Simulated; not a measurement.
The berkelium ion Bk6+, configuration [Rn] 5f4 6f1 (not the ground configuration).

Method: scalar-relativistic Kohn-Sham, PBE, spin-polarised, spherical densities, finite nucleus; open shells are filled with parallel spins first (spin-orbit coupling, left out, can overturn this in heavy ions); Fermi nuclear charge, rms radius 5.82 fm (estimated from 0.836 A^(1/3) + 0.57 fm); computed with a radial shooting solver on a logarithmic mesh with Libxc functionals.

Energy parts (eV):
total: -871811.97
kinetic: 1048532.93
electron-nucleus: -2219631.13
Hartree: 313326.27
exchange-correlation: -14040.05

Orbitals (lengths in bohr, moments of r in powers of bohr; <r^-3> diverges for s and p1/2; r(max) is where P^2 peaks):
orbital  occ.  eigenvalue (eV)    r(max)  <r^-3>      <r>
1s down     1        -132154.5  0.007360       -  0.01260
1s up       1        -132154.5  0.007360       -  0.01260
2s up       1        -25304.85   0.04444       -  0.05285
2s down     1        -25304.83   0.04444       -  0.05285
2p up       3        -20638.36   0.03857   59690  0.05000
2p down     3        -20638.34   0.03857   59690  0.05000
3s up       1        -6571.216    0.1262       -   0.1365
3s down     1        -6570.551    0.1262       -   0.1365
3p up       3        -5291.462    0.1303   14780   0.1419
3p down     3        -5290.759    0.1303   14790   0.1419
3d up       5        -4267.667    0.1068    1561   0.1295
3d down     5        -4267.114    0.1068    1561   0.1295
4s up       1        -1797.334    0.2802       -   0.2938
4s down     1        -1796.919    0.2803       -   0.2938
4p up       3        -1379.868    0.3020    4001   0.3187
4p down     3        -1379.525    0.3021    4000   0.3187
4d up       5        -990.2735    0.3046   389.3   0.3297
4d down     5        -989.8866    0.3046   389.2   0.3297
4f up       7        -589.1817    0.2617   89.03   0.3212
4f down     7        -588.5512    0.2618   89.03   0.3211
5s up       1        -482.8991    0.5740       -   0.6000
5s down     1        -480.8162    0.5733       -   0.5988
5p up       3        -349.8699    0.6397    1015   0.6757
5p down     3        -347.2152    0.6387    1022   0.6743
5d up       5        -217.3042    0.7133   84.13   0.7753
5d down     5        -214.2315    0.7116   84.72   0.7741
6s up       1        -138.8538     1.170       -    1.239
6s down     1        -136.2754     1.173       -    1.245
6p up       3        -101.6383     1.364   217.6    1.460
6p down     3         -99.6194     1.370   212.6    1.468
5f up       4         -92.9106    0.8533   12.03    1.011
5f down     0         -89.8243    0.8520   11.97    1.017
6f up       1         -36.4134     2.567   1.696    2.790

The highest occupied level is 6f up at -36.413 eV. The configuration is held as typed, so some empty levels lie below it. The spin density at the nucleus is -22.42 e/bohr^3 (1s 0.11, 2s -2.80, 3s -20.45, 4s 19.25, 5s -72.07, 6s 53.55). Spin moment in Bohr magnetons: 5. Summed over all electrons, <r^2> = 46.07 bohr^2, which gives a Langevin (diamagnetic) susceptibility term of -36.5 x 10^-6 cm^3/mol.

The calculation behind this took 0.42 s (wall time) on one thread (processor not recorded).
